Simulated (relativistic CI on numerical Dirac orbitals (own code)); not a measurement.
Lr35+: sensitivity of the levels to the model

Base calculation: Dirac-Coulomb-Breit CI, separate exchange-only KLI orbitals for each configuration, model QED (radiative potential, 1s self-energy scaled to tabulated hydrogen-like ionisation energies), unscaled Slater integrals.

Configuration list (outside the closed core [Kr] 4d10 4f14): 5s2 5p6, 5s2 5p5 5d, 5s2 5p5 5f, 5s 5p6 5d, 5s2 5p5 5g, 5s 5p6 5f, 5s2 5p5 6s, 5s 5p6 5g, 5p6 5d2, 5p5 5d3, 5p5 5d2 5f, 5p5 5d2 5g, 5p5 5d2 6s. Double excitations out of closed p, d and f shells are left out; levels of such configurations are missing from the list, as are those of other unlisted configurations, and high levels can miss mixing partners.

Variants: (1) P86 correlation estimate; (2) QED terms removed; (3) configuration mixing switched off. Shifts of the energy above 5s2 5p6 1S_0, in cm⁻¹, for the lowest level and the first level of each name with at least 55 % of one term (blank where a level changes its place among those of its configuration and J or its character, or is not in the variant):

| Level | Base | Δ(1) | Δ(2) | Δ(3) |
| --- | --- | --- | --- | --- |
| 5s2 5p6 1S_0 | 0 | 0 | 0 | 0 |
| 5s2 5p5 5d 3P°_0 | 1060513 | +1538 | +2505 | -168 |
| 5s2 5p5 5d 3P°_1 | 1093679 | +1537 | +2487 | -172 |
| 5s2 5p5 5d 3F°_3 | 1108304 | +1540 | +2507 | +1352 |
| 5s2 5p5 5d 3F°_4 | 1285286 | +1541 | +2106 | +2269 |
| 5s2 5p5 5d 3D°_3 | 1334471 | +1538 | +2101 | +10 |
| 5s2 5p5 5d 3F°_2 | 2262061 | +1546 | +2563 | +2887 |
| 5s2 5p5 5f 3D_1 | 2679795 | +3032 | +3029 | +22562 |
| 5s2 5p5 5f 3D_2 | 2714969 | +3051 | +2815 | +14564 |
| 5s2 5p5 5f 3G_4 | 2732512 | +3091 | +2518 | +1081 |
| 5s2 5p5 5f 3F_3 | 2748238 | +3085 | +2539 | +1785 |
| 5s2 5p5 5f 3G_5 | 2767009 | +3093 | +2340 | +1488 |
| 5s2 5p5 5f 3F_4 | 2808734 | +3088 | +2337 | +217 |
| 5s2 5p5 5f 1D_2 | 2832310 | +3079 | +2443 | +2919 |

At this charge energies of transitions that change n are usually good to better than 1 %, and those within a shell (Δn = 0) to a few per cent.

Ionisation energy from the two ground configurations alone: base 1274.68 eV; P86 correlation estimate 1276.55 eV. The NIST ASD value (theoretical) is 1280 eV.

LS names give the leading component of a level, which can be under half, so a name can repeat, a term be missing and a line seem to break the LS rules.

Timing: 4 timed runs behind this needed 1.2 to 1.6 s of wall time each, on one thread of Arm Neoverse V1. The hosts were shared, so the times are rough.
